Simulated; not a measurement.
Neutral moscovium, configuration [Rn] 5f14 6d10 7s2 7p3 (a chosen configuration; the ground configuration is not known). Calculated with a radial shooting solver on a logarithmic mesh with Libxc functionals: Dirac Kohn-Sham, LDA (Slater exchange, Perdew-Wang correlation), spin-unpolarised, spherical densities, finite nucleus; open shells fill j = l - 1/2 first; Fermi nuclear charge, rms radius 6.1 fm (estimated from 0.836 A^(1/3) + 0.57 fm).

Normalised radial functions P(r) = r R(r) (large component), r in bohr:

| r | 6p3/2 | 7s1/2 | 7p3/2 |
|---|---|---|---|
| 0.0004367 | 0.0008 | 0.0450 | 0.0002 |
| 0.0005125 | 0.0011 | 0.0488 | 0.0003 |
| 0.0006063 | 0.0015 | 0.0530 | 0.0004 |
| 0.0007114 | 0.0020 | 0.0571 | 0.0005 |
| 0.0008416 | 0.0027 | 0.0614 | 0.0007 |
| 0.0009876 | 0.0036 | 0.0656 | 0.0009 |
| 0.001159 | 0.0048 | 0.0696 | 0.0012 |
| 0.001371 | 0.0064 | 0.0735 | 0.0016 |
| 0.001609 | 0.0084 | 0.0769 | 0.0021 |
| 0.001903 | 0.0112 | 0.0798 | 0.0028 |
| 0.002233 | 0.0147 | 0.0817 | 0.0037 |
| 0.002642 | 0.0195 | 0.0824 | 0.0049 |
| 0.0031 | 0.0253 | 0.0815 | 0.0064 |
| 0.003638 | 0.0328 | 0.0787 | 0.0082 |
| 0.004304 | 0.0427 | 0.0732 | 0.0107 |
| 0.005051 | 0.0545 | 0.0651 | 0.0137 |
| 0.005975 | 0.0699 | 0.0530 | 0.0176 |
| 0.007011 | 0.0876 | 0.0379 | 0.0220 |
| 0.008228 | 0.1084 | 0.0192 | 0.0273 |
| 0.009733 | 0.1335 | -0.0041 | 0.0336 |
| 0.01142 | 0.1599 | -0.0290 | 0.0402 |
| 0.01351 | 0.1888 | -0.0562 | 0.0474 |
| 0.01586 | 0.2148 | -0.0809 | 0.0540 |
| 0.01861 | 0.2361 | -0.1011 | 0.0593 |
| 0.02201 | 0.2478 | -0.1132 | 0.0623 |
| 0.02583 | 0.2428 | -0.1116 | 0.0610 |
| 0.03056 | 0.2137 | -0.0923 | 0.0536 |
| 0.03586 | 0.1578 | -0.0554 | 0.0396 |
| 0.04242 | 0.0678 | 0.0006 | 0.0169 |
| 0.04978 | -0.0427 | 0.0625 | -0.0109 |
| 0.05841 | -0.1630 | 0.1196 | -0.0411 |
| 0.0691 | -0.2732 | 0.1553 | -0.0687 |
| 0.08109 | -0.3296 | 0.1487 | -0.0828 |
| 0.09592 | -0.3034 | 0.0893 | -0.0760 |
| 0.1126 | -0.1811 | -0.0096 | -0.0450 |
| 0.1321 | 0.0210 | -0.1209 | 0.0060 |
| 0.1563 | 0.2594 | -0.2026 | 0.0659 |
| 0.1834 | 0.4226 | -0.2016 | 0.1063 |
| 0.2169 | 0.4325 | -0.0981 | 0.1075 |
| 0.2546 | 0.2478 | 0.0685 | 0.0595 |
| 0.3011 | -0.1002 | 0.2339 | -0.0291 |
| 0.3534 | -0.4440 | 0.2921 | -0.1144 |
| 0.4147 | -0.6342 | 0.2015 | -0.1576 |
| 0.4906 | -0.5443 | -0.0272 | -0.1264 |
| 0.5757 | -0.1846 | -0.2717 | -0.0272 |
| 0.681 | 0.3453 | -0.4222 | 0.1090 |
| 0.7991 | 0.8105 | -0.3806 | 0.2131 |
| 0.9378 | 1.0903 | -0.1582 | 0.2464 |
| 1.109 | 1.1280 | 0.1875 | 0.1856 |
| 1.302 | 0.9650 | 0.5111 | 0.0507 |
| 1.54 | 0.6925 | 0.7444 | -0.1332 |
| 1.807 | 0.4344 | 0.8230 | -0.3068 |
| 2.121 | 0.2353 | 0.7721 | -0.4467 |
| 2.509 | 0.1047 | 0.6265 | -0.5378 |
| 2.944 | 0.0408 | 0.4543 | -0.5668 |
| 3.483 | 0.0124 | 0.2857 | -0.5427 |
| 4.087 | 0.0032 | 0.1618 | -0.4802 |
| 4.835 | 0.0006 | 0.0770 | -0.3891 |
| 5.673 | 0.0001 | 0.0325 | -0.2937 |
| 6.658 | 0.0000 | 0.0115 | -0.2033 |
| 7.876 | 0.0000 | 0.0031 | -0.1245 |
| 9.242 | 0.0000 | 0.0007 | -0.0698 |
| 10.93 | 0.0000 | 0.0001 | -0.0332 |
| 12.83 | 0.0000 | 0.0000 | -0.0142 |

6p3/2: eigenvalue -72.514 eV, 4 radial nodes at r = 0.0469, 0.130, 0.288, 0.612 bohr, <r> = 1.14 bohr, 90 % of the charge inside 1.62 bohr. 7s1/2: eigenvalue -16.896 eV, 6 radial nodes at r = 0.00946, 0.0423, 0.111, 0.239, 0.482, 1.02 bohr, <r> = 2.09 bohr, 90 % of the charge inside 3.03 bohr. 7p3/2: eigenvalue -2.784 eV, 5 radial nodes at r = 0.0469, 0.130, 0.286, 0.596, 1.37 bohr, <r> = 3.78 bohr, 90 % of the charge inside 5.81 bohr.

Run time: the run behind this took 0.22 s of wall time on one thread (processor not recorded).
